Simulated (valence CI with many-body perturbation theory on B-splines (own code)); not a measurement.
Basis-set convergence for Ac XXVI

Calculated by configuration interaction combined with many-body perturbation theory (CI+MBPT): four valence electrons over a frozen Dirac-Fock core [Kr] 4d10 4f14, a basis of 9 s, 9 p, 8 d, 6 f, 3 g, 1 h functions for each j, with the one-electron correlation potential Σ1 (screened to all orders), the two-electron term Σ2, the three-electron term Σ3, Breit, model QED; selected single and double excitations, second order for the rest, scaled by the run's own slope (own B-spline code, finite nucleus).

No measured spectrum was set against this ion. As an estimate, levels hold to about 250 cm⁻¹ or 0.2 % of their energy and the worst to 1 %, as in measured heavy ions of charge 2 to 7. The list stops below the first excitations out of the core.

The reference run has the lowest level (5s^2 5p1/2^2) J=0 and an ionisation energy of 767.825 eV. Its largest variational space holds 12352 state functions.

Levels are named by their leading jj configuration (3d3/2^4 stands for four electrons in 3d with j = 3/2), which in mixed levels can hold well under half, so a name can repeat and another be missing.

Changed runs:
A. basis 6 s, 6 p, 5 d, 3 f, 1 g
B. basis 5 s, 5 p, 4 d, 2 f

Excitation energies of the reference run in cm⁻¹, and shifts in cm⁻¹:

```tsv
Level	Reference	A	B
(5s^2 5p1/2 5p3/2) J=1	418694	-123	-332
(5s^2 5p1/2 5p3/2) J=2	438256	-38	+0.1
(5s^2 5p3/2^2) J=2	872376	-122	-216
(5s 5p1/2^2 5p3/2) J=2	899345	-159	-314
(5s^2 5p3/2^2) J=0	914973	-5.2	+184
(5s 5p1/2^2 5p3/2) J=1	963605	-20	+127
Ionisation energy (eV)	767.825	-0.042	-0.114
```

Timing: 3 timed runs behind this took 54 to 80 s of wall time each, on one thread of Arm Neoverse V2. The hosts were shared with other jobs.
